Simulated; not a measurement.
Start from `[SiH3]O[SiH2][GaH2]` and change one atom or group to get `F[SiH2]O[SiH3]`.

PBE0-D4/def2-TZVP geometries, multiplicity 1. Each molecule was computed in one conformer, which needn't be the lowest.

Scalar relativity is left out up to krypton.

```csv
property,`[SiH3]O[SiH2][GaH2]`
HOMO energy (ωB97M-V/def2-TZVPP) / eV,-9.33
LUMO energy (ωB97M-V/def2-TZVPP) / eV,-0.05
HOMO energy (PBE0/def2-TZVPP) / eV,-7.29
HOMO energy (B3LYP/def2-TZVPP) / eV,-7.10
HOMO–LUMO gap (PBE/def2-TZVPP) / eV,3.57
"ideal-gas entropy at 298 K and 1 bar (rigid rotor, harmonic PBE0-D4/def2-TZVP) / J/(mol·K)",371
```

Give the same properties after the change, and the shifts. (An estimate is asked.)

The calculation gave: 
| property | `F[SiH2]O[SiH3]` | shift |
| --- | --- | --- |
| HOMO energy (ωB97M-V/def2-TZVPP) / eV | -11.29 | -1.96 |
| LUMO energy (ωB97M-V/def2-TZVPP) / eV | 1.65 | 1.70 |
| HOMO energy (PBE0/def2-TZVPP) / eV | -9.01 | -1.72 |
| HOMO energy (B3LYP/def2-TZVPP) / eV | -8.81 | -1.71 |
| HOMO–LUMO gap (PBE/def2-TZVPP) / eV | 6.64 | 3.07 |
| ideal-gas entropy at 298 K and 1 bar (rigid rotor, harmonic PBE0-D4/def2-TZVP) / J/(mol·K) | 350 | -21 |

With PBE0 the HOMO falls by 1.72 eV and the LUMO rises by 1.76 eV, so the gap widens by about 3.48 eV. PBE moves the HOMO by -1.37 eV and ωB97M-V by -1.96 eV. The zero-point energy changes by -27.9 kJ/mol with -6 modes. Modes under 60 cm⁻¹, often nearly free rotors, make the harmonic entropy too high.

Positive LUMOs are unbound, so they and the gaps depend on the basis.

B3LYP here is the variant with VWN-RPA as its local correlation; programs differ in this.

Wall times of runs on species here (9 to 11 atoms): PBE0-D4/def2-TZVPP single point (2 runs), 2.9 to 3.8 s each; B97M-V/def2-TZVPP single point (2 runs), 7.5 to 10 s each; wB97M-V/def2-TZVPP single point (2 runs), 12 to 15 s each; PBE0-D4/def2-TZVP relaxation (2 runs), 54 to 56 s each; PBE0-D4/def2-TZVP vibrational analysis (2 runs), 2.1 to 2.3 min each. They ran on 2 to 4 threads of Intel Xeon at 2.6 GHz (where recorded). Some hosts were shared, and the program was a development build.
